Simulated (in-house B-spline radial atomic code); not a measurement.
# Lr8+: [Ar] (3d3/2)4 (3d5/2)5 4s2 4p6 4d10 4f14 5s2 5p6 5d10 5f10 6s2 6p6 (with a hole in an inner shell)

Computed with a radial B-spline atomic code at the basis-set limit: Dirac-Hartree-Fock, average of the jj configuration, Fermi nucleus of rms radius 5.94651 fm.

Z_r = [3n² - l(l+1)]/(2<r>); Z_e = n√(-2ε); the last column is Slater's effective charge. Values are occupation-weighted means over j. An effective charge above Z reflects the relativistic contraction of the inner shells.

```
shell  electrons   ε (eV)  <r> (bohr)     Z_r     Z_e  Slater
   1s          2  -154460     0.01143  131.22  106.55  102.70
   2s          2   -30603     0.04701  127.62   94.85   98.85
   2p          6   -25065     0.04524  110.52   85.84   98.85
   3s          2    -8246       0.123  109.79   73.86   91.75
   3p          6  -6701.3      0.1286   97.20   66.58   91.75
   3d          9  -5306.6      0.1198   87.67   59.25   82.20
   4s          2  -2400.4      0.2639   90.95   53.13   76.10
   4p          6  -1880.8      0.2857   80.50   47.03   76.10
   4d         10  -1347.5      0.2971   70.69   39.81   64.85
   4f         14  -866.62      0.2849   63.17   31.92   53.45
   5s          2  -685.78      0.5328   70.38   35.50   46.35
   5p          6  -510.88      0.5968   61.16   30.64   46.35
   5d         10  -319.69      0.6839   50.45   24.24   32.85
   6s          2  -204.25       1.102   49.01   23.25   17.75
   5f         10  -151.62       0.842   37.41   16.69   22.85
   6p          6  -151.04       1.287   41.19   19.99   17.75
```

The least bound orbital is 6p3/2 at -141.8 eV, and it is also the most diffuse (<r> = 1.344 bohr). The part-filled 3d shell lies below the filled 6p shell in orbital energy.

For the 1s electron the small component carries 16.7 % of the norm, the zero-frequency Breit interaction raises the level by 766.9 eV, self-energy by 565.1 eV, and vacuum polarisation lowers it by 169.1 eV.

Run time: the run behind this needed 1.3 s (wall time) on one thread (processor not recorded).
